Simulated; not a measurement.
The potassium ion K+, 18 electrons, occupied as [Ar]. Method: Dirac Kohn-Sham, PBE, spin-unpolarised, spherical densities, point nucleus; computed with a radial shooting solver on a logarithmic mesh with Libxc functionals.

Unscreened Slater integrals over Kohn-Sham orbitals (cm^-1). Large and small components are both included.

integral          value
F0(3p3/2,3p3/2)  139140
F2(3p3/2,3p3/2)   69441
F0(3p3/2,3p1/2)  139550
G2(3p3/2,3p1/2)   69628
F0(3p3/2,3s1/2)  147020
G1(3p3/2,3s1/2)   97050
F0(3p3/2,2p3/2)  190740
F2(3p3/2,2p3/2)   33387
G0(3p3/2,2p3/2)   13064
G2(3p3/2,2p3/2)   13267
F0(3p1/2,3p1/2)  139970
F0(3p1/2,3s1/2)  147500
G1(3p1/2,3s1/2)   97467
F0(3p1/2,2p3/2)  191790
G2(3p1/2,2p3/2)   13311
F0(3s1/2,3s1/2)  156290
F0(3s1/2,2p3/2)  208470
G1(3s1/2,2p3/2)   15810
F0(2p3/2,2p3/2)  572120
F2(2p3/2,2p3/2)  266870

The calculation behind this needed 0.09 s (wall time) on one thread (processor not recorded).
